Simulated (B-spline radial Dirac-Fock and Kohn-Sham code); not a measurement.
**Ds⁶⁹⁺: L3-M23M23 lines in intermediate coupling**

System: Ds⁶⁹⁺, [Kr] 4d5 (predicted ground configuration).

The run's input, task.json:

```json
{"items": [{
  "Z": 110,
  "q": 69,
  "cfg": [[1, 0, 2], [2, 0, 2], [2, 1, 6], [3, 0, 2], [3, 1, 6], [3, 2, 10], [4, 0, 2], [4, 1, 6], [4, 2, 5]],
  "A": 282,
  "rrms": 6.0522,
  "do": ["binding", "quiet", "double"]
}]}
```

Run with: `python xray_run.py task.json out`

Calculated with a radial B-spline solver, using Dirac-Fock ΔSCF + Breit + QED. The two-hole levels come from diagonalising the Coulomb interaction among the jj configurations; intensities are independent-particle Coulomb rates. Kinetic energies are from the vacuum level. Correlation and solid-state effects are left out. Open outer shells are spectators and are not coupled to the holes.

```csv
kinetic energy (eV),J,leading jj holes (weight),leading LS term (weight)
2967.6,0,M2M2 (1.00),³P0 (0.66)
5405.9,2,M2M3 (1.00),¹D2 (0.67)
5420.6,1,M2M3 (1.00),³P1 (1.00)
7806.5,0,M3M3 (1.00),¹S0 (0.66)
7837.7,2,M3M3 (1.00),³P2 (0.67)
```

The intensity is shared as follows: 7837.7 eV 37.4 %, 5405.9 eV 35.4 %, 5420.6 eV 15.2 %, 7806.5 eV 11.7 %, 2967.6 eV 0.3 %.

The strongest line, by its leading LS label ³P2, lies at 7837.7 eV. The mean weight of the leading component is 1.00 in jj and 0.73 in LS coupling, so jj labels describe these levels better.
